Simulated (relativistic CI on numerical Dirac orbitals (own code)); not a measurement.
# Energy levels of Fr³⁷⁺

Calculated at this level of theory: Dirac-Coulomb-Breit CI, KLI orbitals optimised for each configuration, a model potential for QED, unscaled Slater integrals (own radial code, finite nucleus).

Configurations in the expansion (outside the closed core [Ar] 3d10): 4s2 4p6 4d10 4f4, 4s2 4p6 4d9 4f5, 4s2 4p6 4d10 4f3 5s, 4s2 4p5 4d10 4f5, 4s2 4p6 4d10 4f3 5p, 4s2 4p6 4d10 4f2 5s2, 4s2 4p6 4d10 4f2 5s 5p, 4s2 4p6 4d10 4f3 5d, 4s 4p6 4d10 4f5, 4s2 4p6 4d9 4f4 5s, 4s2 4p6 4d10 4f2 5p2, 4s2 4p6 4d10 4f2 5s 5d, 4s2 4p6 4d9 4f3 5s2, 4s2 4p6 4d10 4f3 5f, 4s2 4p6 4d10 4f2 5p 5d, 4s2 4p6 4d10 4f3 5g, 4s2 4p6 4d10 4f3 6s, 4s2 4p6 4d10 4f2 5d2, 4s2 4p6 4d10 4f3 6d, 4p6 4d10 4f4 5s2. Levels of other configurations are missing.

The lowest level is 4s2 4p6 4d10 4f4 5I_4, with 58 % of that term; Hund's rules for 4s2 4p6 4d10 4f4 give 5I with J = 4, in agreement.

```tsv
No.	Configuration	Term	J	E (eV)	%	jj configuration (%)
1	4s2 4p6 4d10 4f4	5I	4	0.0000	58	4f5/2^4 (83)
2	4s2 4p6 4d10 4f4	3F	2	5.7626	32	4f5/2^4 (94)
3	4s2 4p6 4d10 4f4	5I	5	6.8331	80	4f5/2^3 4f7/2 (90)
4	4s2 4p6 4d10 4f4	5I	6	10.5388	57	4f5/2^3 4f7/2 (71)
5	4s2 4p6 4d10 4f4	5I	4	10.7401	25	4f5/2^3 4f7/2 (80)
6	4s2 4p6 4d10 4f4	5F	1	11.3704	67	4f5/2^3 4f7/2 (96)
7	4s2 4p6 4d10 4f4	3K	7	12.0859	37	4f5/2^3 4f7/2 (82)
8	4s2 4p6 4d10 4f4	5F	3	12.8243	37	4f5/2^3 4f7/2 (95)
9	4s2 4p6 4d10 4f4	3K	8	13.0723	29	4f5/2^3 4f7/2 (89)
10	4s2 4p6 4d10 4f4	5G	2	13.2293	46	4f5/2^3 4f7/2 (94)
11	4s2 4p6 4d10 4f4	5G	3	13.8307	46	4f5/2^3 4f7/2 (96)
12	4s2 4p6 4d10 4f4	5S	2	14.3550	33	4f5/2^3 4f7/2 (85)
13	4s2 4p6 4d10 4f4	3P	0	16.0356	51	4f5/2^4 (89)
14	4s2 4p6 4d10 4f4	3G	5	16.2841	29	4f5/2^3 4f7/2 (79)
15	4s2 4p6 4d10 4f4	3K	6	17.4172	52	4f5/2^2 4f7/2^2 (79)
16	4s2 4p6 4d10 4f4	5F	4	18.5315	46	4f5/2^3 4f7/2 (51)
17	4s2 4p6 4d10 4f4	5I	7	18.9655	51	4f5/2^2 4f7/2^2 (72)
18	4s2 4p6 4d10 4f4	3M	8	20.2213	40	4f5/2^2 4f7/2^2 (76)
19	4s2 4p6 4d10 4f4	5G	4	21.4194	49	4f5/2^2 4f7/2^2 (85)
20	4s2 4p6 4d10 4f4	5D	1	21.8199	74	4f5/2^3 4f7/2 (91)
21	4s2 4p6 4d10 4f4	5F	2	21.9430	42	4f5/2^2 4f7/2^2 (89)
22	4s2 4p6 4d10 4f4	3F	4	22.0906	28	4f5/2^3 4f7/2 (68)
23	4s2 4p6 4d10 4f4	3G	3	22.2198	46	4f5/2^2 4f7/2^2 (95)
24	4s2 4p6 4d10 4f4	5G	5	22.3813	27	4f5/2^2 4f7/2^2 (67)
25	4s2 4p6 4d10 4f4	5F	5	22.7594	44	4f5/2^2 4f7/2^2 (62)
26	4s2 4p6 4d10 4f4	3F	2	22.7897	30	4f5/2^2 4f7/2^2 (81)
27	4s2 4p6 4d10 4f4	3P	1	23.1986	64	4f5/2^2 4f7/2^2 (93)
28	4s2 4p6 4d10 4f4	3H	6	23.4749	35	4f5/2^3 4f7/2 (62)
29	4s2 4p6 4d10 4f4	5D	3	23.8166	30	4f5/2^2 4f7/2^2 (68)
30	4s2 4p6 4d10 4f4	3M	9	24.0179	68	4f5/2^2 4f7/2^2 (99)
```

Energies count from the lowest computed level. Filled j subshells are mostly left out of the jj labels.

The mean weight of the leading LS term, summed over parents, in these 30 levels is 45 %, and that of the leading jj configuration (from the same eigenvectors) 82 %, so jj coupling describes them better and the LS labels are nominal.

At this charge energies of transitions that change n are usually good to better than 1 %, and those within a shell (Δn = 0) to a few per cent. Terms inside the open d or f shell come out 10 to 20 % too wide with unscaled integrals.

LS names give the leading component of a level, which can be under half, so a name can repeat, a term be missing and a line seem to break the LS rules.

Time and hardware: the run behind this took 14 s (wall time) on one thread (processor not recorded).
